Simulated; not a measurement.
Reactions of CH₅F₂O₃Ta (`C[O][Ta]([OH])([OH])([F])[F]`).

Program: an electronic-structure code. Geometries: PBE0-D4/def2-TZVP. ΔE: electronic, gas phase. CCSD(T)/CBS is the MP2 limit (def2-TZVPP, def2-QZVPP) plus CCSD(T) − MP2 in def2-TZVPP, frozen cores. This one scheme is used for every species. Functionals use def2-TZVPP. Triplets are unrestricted, without spin–orbit coupling. Elements past krypton have def2 core potentials. For Ge, Ta outer-core shells are correlated without core-valence functions, which leaves a few kJ/mol of doubt a bond. Scalar relativity is left out up to krypton. Each species was taken in one conformer, which may not be the lowest.

| reaction | ωB97X-V (kJ/mol) | CCSD(T)/CBS(def2) (kJ/mol) |
| --- | --- | --- |
| `C[O][Ta]([OH])([OH])([F])[F]` → `[CH2]` (triplet) + `[OH][Ta]([OH])([OH])([F])[F]` | 412 | 399 |
| `C[O][Ta]([OH])([OH])([F])[F]` + `[CH3][GeH2][SH]` → `C[S][GeH2][CH3]` + `[OH][Ta]([OH])([OH])([F])[F]` | -20 | -24 |
| `C[O][Ta]([OH])([OH])([F])[F]` + H–F → `[OH][Ta]([OH])([F])([F])[F]` + CH₃OH | -17 | -2 |
| `C[O][Ta]([OH])([OH])([F])[F]` + H₂O → `[OH][Ta]([OH])([OH])([F])[F]` + CH₃OH | 18 | 24 |
| `C[O][Ta]([OH])([OH])([F])[F]` + `CC=C(C)C` → `CC(C)=C(C)C` + `[OH][Ta]([OH])([OH])([F])[F]` | -22 | -24 |

Largest T1 diagnostic: 0.018, for `[OH][Ta]([OH])([F])([F])[F]`.

Wall times of runs on species here (2 to 18 atoms): PBE0-D4/def2-TZVPP single point (11 runs), 0.15 to 6 s each on 2 to 4 threads, plus one NVIDIA H100 GPU for 2 of the runs; PBE0-D4/def2-TZVP vibrational analysis (8 runs), 0.8 s to 3.7 min each on 2 to 4 threads. They ran on various AMD EPYC and Arm Neoverse processors (where recorded). Some hosts and some GPUs were shared, and the program was a development build.
